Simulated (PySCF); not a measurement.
# Basis-set dependence of population analyses: `CB(N)Br`

CH₅BBrN.
Structure used (PBE0-D3(BJ)/def2-SVP), in Å, numbered top down from 1:
```xyz
9
CH5BBrN angstrom
C     -1.1168   -0.2401    0.3635
B      0.2380    0.4247   -0.0614
N      1.3638   -0.2807   -0.4698
Br     0.3844    2.3708   -0.0264
H     -1.0957   -1.3394    0.3077
H     -1.3800    0.0507    1.3931
H     -1.9361    0.1238   -0.2773
H      2.2295    0.1670   -0.7405
H      1.3785   -1.2913   -0.5155
```

PBE0 throughout (PySCF), one geometry, spherical d and f functions. Geometry: PBE0-D3(BJ)/def2-SVP; no solvent, vibrations or thermal averaging. The calculation is non-relativistic, for bromine too. Atoms taken as equivalent share a column and are averaged.

Mulliken charges (e):

| basis | functions | C1 | B2 | N3 | Br4 | H5/H6/H7 | H8/H9 |
| --- | --- | --- | --- | --- | --- | --- | --- |
| STO-3G | 38 | -0.334 | +0.259 | -0.456 | -0.136 | +0.078 | +0.217 |
| pcSseg-0 | 62 | -1.003 | +0.610 | -0.801 | -0.198 | +0.242 | +0.333 |
| 6-31G | 64 | -0.683 | +0.324 | -0.815 | -0.058 | +0.181 | +0.345 |
| 6-31G* | 84 | -0.697 | +0.415 | -0.774 | -0.233 | +0.190 | +0.360 |
| cc-pVDZ | 94 | -0.134 | -0.046 | -0.002 | -0.204 | +0.057 | +0.107 |
| def2-SVP | 99 | -0.142 | -0.053 | -0.073 | -0.210 | +0.063 | +0.144 |
| aug-cc-pVDZ | 150 | +0.614 | +0.364 | +0.072 | -0.391 | -0.210 | -0.014 |
| def2-TZVP | 171 | -0.433 | +0.141 | -0.426 | -0.189 | +0.138 | +0.247 |
| cc-pVTZ | 203 | -0.347 | +0.099 | -0.196 | -0.203 | +0.109 | +0.160 |

IAO charges (e):

```json
{"basis": "STO-3G", "functions": "38", "C1": "-0.528", "B2": "+0.093", "N3": "-0.445", "Br4": "-0.009", "H5/H6/H7": "+0.140", "H8/H9": "+0.234"}
{"basis": "pcSseg-0", "functions": "62", "C1": "-0.578", "B2": "+0.165", "N3": "-0.501", "Br4": "-0.113", "H5/H6/H7": "+0.160", "H8/H9": "+0.273"}
{"basis": "6-31G", "functions": "64", "C1": "-0.586", "B2": "+0.183", "N3": "-0.540", "Br4": "-0.113", "H5/H6/H7": "+0.164", "H8/H9": "+0.283"}
{"basis": "6-31G*", "functions": "84", "C1": "-0.572", "B2": "+0.215", "N3": "-0.539", "Br4": "-0.130", "H5/H6/H7": "+0.157", "H8/H9": "+0.278"}
{"basis": "cc-pVDZ", "functions": "94", "C1": "-0.572", "B2": "+0.201", "N3": "-0.531", "Br4": "-0.123", "H5/H6/H7": "+0.156", "H8/H9": "+0.278"}
{"basis": "def2-SVP", "functions": "99", "C1": "-0.562", "B2": "+0.197", "N3": "-0.521", "Br4": "-0.121", "H5/H6/H7": "+0.153", "H8/H9": "+0.274"}
{"basis": "aug-cc-pVDZ", "functions": "150", "C1": "-0.586", "B2": "+0.210", "N3": "-0.558", "Br4": "-0.125", "H5/H6/H7": "+0.162", "H8/H9": "+0.287"}
{"basis": "def2-TZVP", "functions": "171", "C1": "-0.590", "B2": "+0.213", "N3": "-0.560", "Br4": "-0.123", "H5/H6/H7": "+0.162", "H8/H9": "+0.286"}
{"basis": "cc-pVTZ", "functions": "203", "C1": "-0.590", "B2": "+0.212", "N3": "-0.558", "Br4": "-0.124", "H5/H6/H7": "+0.162", "H8/H9": "+0.286"}
```

Some averages cover members that differ in this geometry, most widely: H5/H6/H7, Mulliken in aug-cc-pVDZ -0.328 to -0.151; H5/H6/H7, Mulliken in 6-31G +0.158 to +0.193; H5/H6/H7, Mulliken in cc-pVDZ +0.035 to +0.068; H5/H6/H7, Mulliken in def2-TZVP +0.116 to +0.149 e.

Which scheme is steadiest as the basis changes?

Largest range over the bases for any column: IAO 0.12 e, Mulliken 1.62 e. IAO charges move least and Mulliken charges most, counted in e. Without the minimal STO-3G basis the ranges are IAO 0.06, Mulliken 1.62 e.

How much do the charges still move between the two largest bases, def2-TZVP and cc-pVTZ?

At most, over all atoms: Mulliken 0.230 e, IAO 0.002 e.

What do the same runs give for the total energy, the frontier levels and the dipole moment?

| basis | energy (Eh) | HOMO (eV) | LUMO (eV) | μ (D) |
| --- | --- | --- | --- | --- |
| STO-3G | -2664.9637 | -4.73 | 3.89 | 2.89 |
| pcSseg-0 | -2691.3852 | -7.78 | 0.78 | 3.27 |
| 6-31G | -2694.1224 | -7.72 | 0.81 | 3.25 |
| 6-31G* | -2694.2116 | -7.71 | 0.80 | 3.09 |
| cc-pVDZ | -2694.5059 | -7.69 | 0.80 | 2.95 |
| def2-SVP | -2694.1300 | -7.68 | 0.77 | 2.91 |
| aug-cc-pVDZ | -2694.5187 | -7.91 | -0.31 | 2.81 |
| def2-TZVP | -2694.5732 | -7.88 | 0.50 | 2.80 |
| cc-pVTZ | -2694.6178 | -7.87 | 0.54 | 2.85 |

The dipole is fixed by the density alone, so its range of 0.47 D shows that the density itself changes with the basis, not only its division among atoms.

Run times: 9 timed runs behind this (inputs of 9 atoms) took 2.6 to 23 s of wall time each (median 8 s), on one thread of Arm Neoverse V1. Of these: PBE0/STO-3G NMR shielding, 2.6 s; PBE0/pcSseg-0 NMR shielding, 6.1 s; PBE0/6-31G* NMR shielding, 7.2 s; PBE0/cc-pVDZ NMR shielding, 9 s; PBE0/def2-TZVP NMR shielding, 17 s; PBE0/cc-pVTZ NMR shielding, 23 s. The times give a sense of scale, and aren't a controlled comparison. The hosts were shared, so the times are rough.
